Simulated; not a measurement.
Reactions of GaH$_{5}$Si, SMILES `[SiH3][GaH2]`.

Gas-phase electronic energies from the program, PBE0-D4/def2-TZVP geometries. CCSD(T)/CBS adds triple-zeta CCSD(T) − MP2 to the extrapolated MP2 energy (def2 sets, frozen cores). This one scheme is used for every species. Elements past krypton have def2 core potentials. For Ga, Sb outer-core shells are correlated without core-valence functions, which leaves a few kJ/mol of doubt a bond. Scalar relativity is left out up to krypton. Each species was taken in one conformer, which may not be the lowest.

Problem. Order these by ΔE at CCSD(T)/CBS, lowest first. (Estimate.)
A. `[SiH3][GaH2]` + `PP` → `P[PH][GaH2]` + SiH₄
B. `[SiH3][GaH2]` + `CN[SiH2]Cl` → `CN([SiH3])[SiH2]Cl` + `[GaH3]`
C. `[SiH3][GaH2]` + `CC(C)=N` → `CC(C)=N[SiH3]` + `[GaH3]`
D. `[SiH3][GaH2]` + `F[SiH2]C[SiH3]` → `F[SiH]([SiH3])C[SiH3]` + `[GaH3]`
E. `[SiH3][GaH2]` + `[OH][SbH2]` → `[GaH2][O][SbH2]` + SiH₄
F. `[SiH3][GaH2]` + `OC([SiH3])S` → `[SiH3]OC([SiH3])S` + `[GaH3]`
G. `[SiH3][GaH2]` + HCl → `[Cl][GaH2]` + SiH₄
H. `[SiH3][GaH2]` + `[SiH3]CS` → `[SiH3]C[S][GaH2]` + SiH₄

Solution. G (-27.6 kcal/mol), H (-21.6 kcal/mol), F (-19.4 kcal/mol), E (-16.1 kcal/mol), A (-9.8 kcal/mol), B (-7.7 kcal/mol), C (-1.6 kcal/mol), D (+6.0 kcal/mol).

Largest T1 diagnostic: 0.016, for `[GaH2][O][SbH2]`.

Wall times of runs on species here (2 to 14 atoms): PBE0-D4/def2-TZVP relaxation (19 runs), 0.65 s to 2 min each on 2 to 4 threads, plus one NVIDIA H100 GPU for 2 of the runs; PBE0-D4/def2-TZVP vibrational analysis (14 runs), 1.5 s to 4.8 min each on 2 to 4 threads. They ran on various AMD EPYC, Arm Neoverse and Intel Xeon processors (where recorded). Some hosts and some GPUs were shared, and the program was a development build.
